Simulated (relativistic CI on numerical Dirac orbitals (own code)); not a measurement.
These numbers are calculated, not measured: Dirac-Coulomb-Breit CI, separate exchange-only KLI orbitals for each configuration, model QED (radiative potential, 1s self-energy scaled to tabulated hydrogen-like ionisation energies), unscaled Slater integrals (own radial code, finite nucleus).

Configuration list (outside the closed core [Ar] 3d10): 4s2 4p6 4d, 4s2 4p6 4f, 4s2 4p5 4d2, 4s2 4p5 4d 4f, 4s 4p6 4d2, 4s 4p6 4d 4f, 4s2 4p6 5s, 4s2 4p6 5p, 4s2 4p6 5d, 4s2 4p5 4d 5s, 4p6 4d2 4f, 4s2 4p6 5f, 4s 4p6 4f 5s, 4s2 4p5 4d 5p, 4s2 4p6 5g, 4s2 4p5 4d 5d, 4s 4p6 4d 5s, 4p6 4d3, 4p5 4d4, 4p5 4d3 4f, 4p6 4d 4f2, 4p6 4f3, 4p5 4d2 4f2, 4p5 4d 4f3, 4p6 4f2 5s, 4s 4p6 4f2, 4s 4p5 4f3, 4s 4p6 4f 5p, 4s 4p5 4f2 5p, 4p6 4f2 5p. Double excitations out of closed p, d and f shells are left out; levels of such configurations are missing from the list, as are those of other unlisted configurations, and high levels can miss mixing partners. These lack a partner that the ground configuration has and come out too high: 4s2 4p5 4d 5s, 4s2 4p5 4d 5p, 4s2 4p5 4d 5d, 4s2 4p6 5d, 4s2 4p6 5f.

At this charge energies of transitions that change n are usually good to better than 1 %, and those within a shell (Δn = 0) to a few per cent.

Outline of the computed level scheme of Es LXIII. Lowest level of each configuration: 4s2 4p6 4d 2D_3/2 at 0.000 eV; 4s2 4p5 4d2 4D°_3/2 at 247.583 eV; 4s2 4p6 4f 2F°_7/2 at 410.059 eV; 4s2 4p5 4d 4f 4G_5/2 at 620.361 eV.

Some strong electric-dipole decays among the lowest 45 levels: 4s2 4p6 4f 2F°_5/2 → 4s2 4p6 4d 2D_3/2 (4.8e+12 s⁻¹); 4s2 4p5 4d2 2D°_5/2 → 4s2 4p6 4d 2D_5/2 (4.0e+12 s⁻¹); 4s2 4p5 4d2 2P°_1/2 → 4s2 4p6 4d 2D_3/2 (3.5e+12 s⁻¹); 4s2 4p5 4d2 2P°_3/2 → 4s2 4p6 4d 2D_5/2 (3.0e+12 s⁻¹); 4s2 4p5 4d2 2D°_3/2 → 4s2 4p6 4d 2D_3/2 (2.8e+12 s⁻¹); 4s2 4p5 4d2 2F°_7/2 → 4s2 4p6 4d 2D_5/2 (2.2e+12 s⁻¹); 4s2 4p5 4d 4f 2H_9/2 → 4s2 4p5 4d2 2G°_7/2 (2.2e+12 s⁻¹); 4s2 4p5 4d 4f 4G_7/2 → 4s2 4p5 4d2 4F°_5/2 (1.7e+12 s⁻¹).

LS names give the leading component of a level, which can be under half, so a name can repeat, a term be missing and a line seem to break the LS rules.

Timing: the calculation behind this needed 14 s of wall time on one thread of Arm Neoverse V1. The host was shared, so the time is rough.
